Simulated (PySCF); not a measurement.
**Level sweep**

Compound: C2H4BP.
Cartesian coordinates in Å at the PBE0-D3(BJ)/def2-SVP level; atoms count from 1:
```xyz
8
C2H4BP angstrom
C      2.1435   -0.4314   -0.1899
C      1.0224    0.0487   -0.1438
B     -0.3719    0.6246   -0.0670
P     -1.8875   -0.4365   -0.3986
H      3.1344   -0.8476   -0.2316
H     -0.5362    1.8135    0.0677
H     -1.5741   -1.6635    0.2430
H     -2.8229    0.0898    0.5307
```

PySCF, dipoles from the SCF density, polarisabilities from static response with core orbitals frozen. Isolated species at its PBE0-D3(BJ)/def2-SVP geometry (one conformer only).

The anisotropy is √(½[(α1 − α2)² + (α2 − α3)² + (α3 − α1)²]).

```
              level  μ (D)  α (Å³)  anisotropy (Å³)
      LDA/def2-SVPD  0.924   10.76             7.88
      PBE/def2-SVPD  0.921   10.60             7.75
    B3LYP/def2-SVPD  0.922   10.30             7.16
     PBE0/def2-SVPD  0.960   10.20             7.08
BHandHLYP/def2-SVPD  0.986    9.90             6.49
CAM-B3LYP/def2-SVPD  0.956   10.06             6.68
       HF/def2-SVPD  1.158    9.52             5.68
```

The dipole runs from 0.92 D (PBE/def2-SVPD) to 1.16 D (HF/def2-SVPD). In one basis (def2-SVPD) the functionals order the polarisability from HF (lowest) to LDA (highest), a spread of 13%.

Wall time of the runs with 8 atoms in the input: TDDFT HF/def2-SVPD, 6.3 s; TDDFT LDA/def2-SVPD, 35 s; TDDFT B3LYP/def2-SVPD, 50 s; TDDFT PBE/def2-SVPD, 53 s; TDDFT PBE0/def2-SVPD, 57 s; TDDFT BHandHLYP/def2-SVPD, 59 s; TDDFT CAM-B3LYP/def2-SVPD, 63 s. They ran on one thread of Arm Neoverse N1. The times give a sense of scale, and aren't a controlled comparison. The hosts were shared with other jobs.
